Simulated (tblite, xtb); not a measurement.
C₄H₁₁O, charge +1, singlet, at a GFN2-xTB geometry. Base run: GFN1-xTB run with xtb.

Geometry (Å):
```xyz
16

C     -2.2500     0.0568     0.6572
C     -0.9196    -0.6036     0.3778
O     -0.1927     0.2199    -0.6011
C      1.2178    -0.1245    -0.8326
C      2.1293     0.3643     0.2693
H     -2.8319    -0.5792     1.3181
H     -2.8166     0.1927    -0.2604
H     -2.1229     1.0191     1.1491
H     -0.3261    -0.7115     1.2885
H     -1.0497    -1.5782    -0.0961
H     -0.2394     1.1540    -0.3004
H      1.2550    -1.2088    -0.9455
H      1.4672     0.3414    -1.7891
H      1.9194    -0.1153     1.2221
H      3.1554     0.1241     0.0046
H      2.0655     1.4445     0.3873
```
Charge +1, spin multiplicity 1.
All else is at xtb's defaults.
Base energy -18.60963 Eh.

Programs used: tblite, xtb; a row that names a program was run with it.

Variants of this job, named by their change:

```json
[
 {"change": "base", "ΔE vs base (mEh)": "0.000", "HOMO-LUMO gap (eV)": "8.44", "G_solv (kcal/mol)": "-", "SCF cycles": "9"},
 {"change": "acc = 0.0001", "ΔE vs base (mEh)": "0.000", "HOMO-LUMO gap (eV)": "8.44", "G_solv (kcal/mol)": "-", "SCF cycles": "15"},
 {"change": "program = tblite; method = gfn1; option = (--guess, eeq)", "ΔE vs base (mEh)": "0.000", "HOMO-LUMO gap (eV)": "-", "G_solv (kcal/mol)": "-", "SCF cycles": "-"},
 {"change": "alpb = benzene", "ΔE vs base (mEh)": "?", "HOMO-LUMO gap (eV)": "?", "G_solv (kcal/mol)": "?", "SCF cycles": "9"},
 {"change": "alpb = acetone", "ΔE vs base (mEh)": "?", "HOMO-LUMO gap (eV)": "?", "G_solv (kcal/mol)": "?", "SCF cycles": "9"},
 {"change": "program = tblite; method = gfn1; option = (--alpb, water)", "ΔE vs base (mEh)": "-81.651", "HOMO-LUMO gap (eV)": "-", "G_solv (kcal/mol)": "-", "SCF cycles": "-"},
 {"change": "program = tblite; method = gfn1; option = --spin-polarized", "ΔE vs base (mEh)": "0.000", "HOMO-LUMO gap (eV)": "-", "G_solv (kcal/mol)": "-", "SCF cycles": "-"},
 {"change": "gbsa = toluene", "ΔE vs base (mEh)": "?", "HOMO-LUMO gap (eV)": "?", "G_solv (kcal/mol)": "?", "SCF cycles": "9"},
 {"change": "program = tblite; method = gfn1; option = --grad", "ΔE vs base (mEh)": "0.000", "HOMO-LUMO gap (eV)": "-", "G_solv (kcal/mol)": "-", "SCF cycles": "-"},
 {"change": "acc = 0.1", "ΔE vs base (mEh)": "0.000", "HOMO-LUMO gap (eV)": "8.44", "G_solv (kcal/mol)": "-", "SCF cycles": "11"},
 {"change": "etemp = 1000", "ΔE vs base (mEh)": "0.000", "HOMO-LUMO gap (eV)": "8.44", "G_solv (kcal/mol)": "-", "SCF cycles": "9"},
 {"change": "file = coord", "ΔE vs base (mEh)": "0.000", "HOMO-LUMO gap (eV)": "8.44", "G_solv (kcal/mol)": "-", "SCF cycles": "9"}
]
```

Problem. Some entries are withheld; supply them.

Solution. 
- alpb = benzene, ΔE vs base (mEh): -69.802
- alpb = benzene, HOMO-LUMO gap (eV): 8.61
- alpb = benzene, G_solv (kcal/mol): -43.90
- alpb = acetone, ΔE vs base (mEh): -83.154
- alpb = acetone, HOMO-LUMO gap (eV): 8.81
- alpb = acetone, G_solv (kcal/mol): -52.55
- gbsa = toluene, ΔE vs base (mEh): -72.447
- gbsa = toluene, HOMO-LUMO gap (eV): 8.62
- gbsa = toluene, G_solv (kcal/mol): -45.61

ALPB and GBSA are two models with their own fitted parameters for each solvent, which aren't always the measured dielectric constant.
